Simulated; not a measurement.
The bohrium ion Bh4+, configuration [Rn] 5f14 6d3.

Calculated with a radial shooting solver on a logarithmic mesh with Libxc functionals: scalar-relativistic Kohn-Sham, PBEsol, spin-polarised, spherical densities, point nucleus; open shells are filled with parallel spins first (spin-orbit coupling, left out, can overturn this in heavy ions).

Energy parts (hartree):
part                        energy
total                  -41556.4557
kinetic                 53630.9850
electron-nucleus      -109417.4788
Hartree                 14845.9562
exchange-correlation     -615.9181

Orbitals (lengths in bohr, moments of r in powers of bohr; r(max) is where P^2 peaks; r(90%) holds 90 % of the orbital's charge):
1s down: occ. 1; eigenvalue (hartree) -6276.178; <1/r> 169.7; r(max) 0.005886; r(90%) 0.0201
1s up: occ. 1; eigenvalue (hartree) -6276.177; <1/r> 169.7; r(max) 0.005886; r(90%) 0.0201
2s up: occ. 1; eigenvalue (hartree) -1250.845; <1/r> 39.95; r(max) 0.03730; r(90%) 0.0704
2s down: occ. 1; eigenvalue (hartree) -1250.842; <1/r> 39.95; r(max) 0.03730; r(90%) 0.0704
2p up: occ. 3; eigenvalue (hartree) -964.4771; <1/r> 29.46; r(max) 0.03390; r(90%) 0.0725
2p down: occ. 3; eigenvalue (hartree) -964.4740; <1/r> 29.46; r(max) 0.03390; r(90%) 0.0725
3s up: occ. 1; eigenvalue (hartree) -331.6682; <1/r> 14.35; r(max) 0.1073; r(90%) 0.171
3s down: occ. 1; eigenvalue (hartree) -331.6670; <1/r> 14.35; r(max) 0.1073; r(90%) 0.171
3p up: occ. 3; eigenvalue (hartree) -254.8502; <1/r> 11.50; r(max) 0.1147; r(90%) 0.187
3p down: occ. 3; eigenvalue (hartree) -254.8490; <1/r> 11.50; r(max) 0.1147; r(90%) 0.187
3d up: occ. 5; eigenvalue (hartree) -204.6557; <1/r> 10.43; r(max) 0.09468; r(90%) 0.177
3d down: occ. 5; eigenvalue (hartree) -204.6535; <1/r> 10.43; r(max) 0.09468; r(90%) 0.177
4s up: occ. 1; eigenvalue (hartree) -93.14147; <1/r> 6.272; r(max) 0.2379; r(90%) 0.355
4s down: occ. 1; eigenvalue (hartree) -93.13880; <1/r> 6.272; r(max) 0.2379; r(90%) 0.355
4p up: occ. 3; eigenvalue (hartree) -68.29051; <1/r> 5.189; r(max) 0.2633; r(90%) 0.397
4p down: occ. 3; eigenvalue (hartree) -68.28805; <1/r> 5.189; r(max) 0.2633; r(90%) 0.397
4d up: occ. 5; eigenvalue (hartree) -49.17037; <1/r> 4.660; r(max) 0.2658; r(90%) 0.419
4d down: occ. 5; eigenvalue (hartree) -49.16745; <1/r> 4.660; r(max) 0.2658; r(90%) 0.419
4f up: occ. 7; eigenvalue (hartree) -30.73259; <1/r> 4.312; r(max) 0.2250; r(90%) 0.415
4f down: occ. 7; eigenvalue (hartree) -30.72985; <1/r> 4.312; r(max) 0.2250; r(90%) 0.415
5s up: occ. 1; eigenvalue (hartree) -24.02416; <1/r> 2.944; r(max) 0.4775; r(90%) 0.696
5s down: occ. 1; eigenvalue (hartree) -24.01786; <1/r> 2.944; r(max) 0.4775; r(90%) 0.696
5p up: occ. 3; eigenvalue (hartree) -15.88567; <1/r> 2.434; r(max) 0.5430; r(90%) 0.807
5p down: occ. 3; eigenvalue (hartree) -15.88022; <1/r> 2.434; r(max) 0.5431; r(90%) 0.807
5d up: occ. 5; eigenvalue (hartree) -9.09362; <1/r> 2.064; r(max) 0.6003; r(90%) 0.938
5d down: occ. 5; eigenvalue (hartree) -9.08806; <1/r> 2.064; r(max) 0.6003; r(90%) 0.938
6s up: occ. 1; eigenvalue (hartree) -5.16716; <1/r> 1.288; r(max) 0.9722; r(90%) 1.48
6s down: occ. 1; eigenvalue (hartree) -5.13537; <1/r> 1.296; r(max) 0.9700; r(90%) 1.47
6p up: occ. 3; eigenvalue (hartree) -3.14902; <1/r> 0.9904; r(max) 1.187; r(90%) 1.87
6p down: occ. 3; eigenvalue (hartree) -3.08583; <1/r> 1.001; r(max) 1.180; r(90%) 1.86
5f up: occ. 7; eigenvalue (hartree) -2.87449; <1/r> 1.576; r(max) 0.6862; r(90%) 1.27
5f down: occ. 7; eigenvalue (hartree) -2.85885; <1/r> 1.583; r(max) 0.6857; r(90%) 1.26
6d up: occ. 3; eigenvalue (hartree) -1.59132; <1/r> 0.6967; r(max) 1.571; r(90%) 2.64
6d down: occ. 0; eigenvalue (hartree) -1.49997; <1/r> 0.7005; r(max) 1.554; r(90%) 2.66

The highest occupied level is 6d up at -43.302 eV. For comparison, the ionisation energy in NIST's Atomic Spectra Database is 49.0 eV (semi-empirical). In exact Kohn-Sham theory the highest level is minus the ionisation energy, but local and semilocal functionals leave it too shallow, through self-interaction and a potential that decays too fast; potentials with the right tail come closer. The density falls to 0.001 e/bohr^3 at r = 3.39 bohr. Summed over all electrons, <r^2> = 46.86 bohr^2, which gives a Langevin (diamagnetic) susceptibility term of -37.1 x 10^-6 cm^3/mol. Spin moment in Bohr magnetons: 3.

Timing: the run behind this took 0.37 s of wall time on one thread (processor not recorded).
